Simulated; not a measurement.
Reactions of C3H4BFO (`BC(F)OC#C`).

Isolated molecules relaxed with PBE0-D4/def2-TZVP; ΔE leaves out vibrations. CCSD(T)/CBS is the MP2 limit (def2-TZVPP, def2-QZVPP) plus CCSD(T) − MP2 in def2-TZVPP, frozen cores. This one scheme is used for every species. For Br, Ge outer-core shells are correlated without core-valence functions, which leaves a few kJ/mol of doubt a bond. Scalar relativity is left out up to krypton. Each species was taken in one conformer, which may not be the lowest. Close contacts that the SMILES don't draw, and that count in the energies: Br···B 2.28 Å in `BC(F)Br`.

Order these by ΔE at CCSD(T)/CBS, lowest first. (Estimate.)
A. `BC(F)OC#C` + `CN(C)C` → `BN(C)C` + `C#COC(C)F`
B. `BC(F)OC#C` + `C[SiH2][SiH2]S` → `BS[SiH2][SiH2]C` + `C#COCF`
C. `BC(F)OC#C` + `CBO` → `BBO` + `C#COC(C)F`
D. `BC(F)OC#C` + `N[SiH3]` → `BN[SiH3]` + `C#COCF`
E. `BC(F)OC#C` + `O[Si](O)(O)O` → `BO[Si](O)(O)O` + `C#COCF`
F. `BC(F)OC#C` + `[CH3][GeH2][F]` → `[BH2][GeH2][F]` + `C#COC(C)F`
G. `BC(F)OC#C` + `BS` → `BSB` + `C#COCF`
H. `BC(F)OC#C` + HBr → `BC(F)Br` + `C#CO`

A (-2.30 eV), D (-1.60 eV), E (-1.47 eV), B (-1.12 eV), G (-0.84 eV), H (-0.43 eV), F (+0.09 eV), C (+0.35 eV).

Largest T1 diagnostic: 0.015, for `BS`.

Wall times of runs on species here (2 to 14 atoms): PBE0-D4/def2-TZVPP single point (20 runs), 0.45 to 6 s each; PBE0-D4/def2-TZVP vibrational analysis (17 runs), 3.5 s to 5 min each. They ran on 2 to 4 threads of various AMD EPYC, Arm Neoverse and Intel Xeon processors (where recorded). Some hosts were shared with other jobs. The program was a development build.
